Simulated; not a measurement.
All-electron atom: the radon ion Rn41+ in [Kr] 4d9 (the NIST ground configuration).

All-electron calculation, scalar-relativistic Kohn-Sham, LDA (Slater exchange, VWN5 correlation), spin-polarised, spherical densities, finite nucleus; open shells are filled with parallel spins first (spin-orbit coupling, left out, can overturn this in heavy ions); Fermi nuclear charge, rms radius 5.6915 fm. Program: a radial shooting solver on a logarithmic mesh with Libxc functionals.

Energy parts (Ry):
total: -45012.5325
kinetic: 51859.7703
electron-nucleus: -106755.7182
Hartree: 10549.5902
exchange-correlation: -666.1748

Orbitals (lengths in bohr, moments of r in powers of bohr; r(max) is where P^2 peaks):
orbital,occ.,eigenvalue (Ry),<r^2>,r(max)
1s up,1,-7369.547,0.0003157,0.009136
1s down,1,-7369.543,0.0003157,0.009136
2s up,1,-1450.300,0.004759,0.05347
2s down,1,-1450.209,0.004759,0.05347
2p up,3,-1250.809,0.004122,0.04492
2p down,3,-1250.731,0.004121,0.04492
3s up,1,-453.8630,0.03013,0.1505
3s down,1,-453.8029,0.03013,0.1505
3p up,3,-397.2390,0.03142,0.1515
3p down,3,-397.1750,0.03142,0.1515
3d up,5,-343.5042,0.02593,0.1234
3d down,5,-343.4222,0.02593,0.1234
4s up,1,-194.5220,0.1256,0.3254
4s down,1,-194.3354,0.1256,0.3253
4p up,3,-174.2642,0.1383,0.3402
4p down,3,-174.0815,0.1383,0.3402
4d up,5,-153.2434,0.1403,0.3363
4d down,4,-153.0598,0.1404,0.3363

The highest occupied level is 4d down at -2082.5 eV. The density falls to 0.001 e/bohr^3 at r = 0.98 bohr. Spin moment in Bohr magnetons: 1.

The run behind this took 0.18 s of wall time on one thread (processor not recorded).
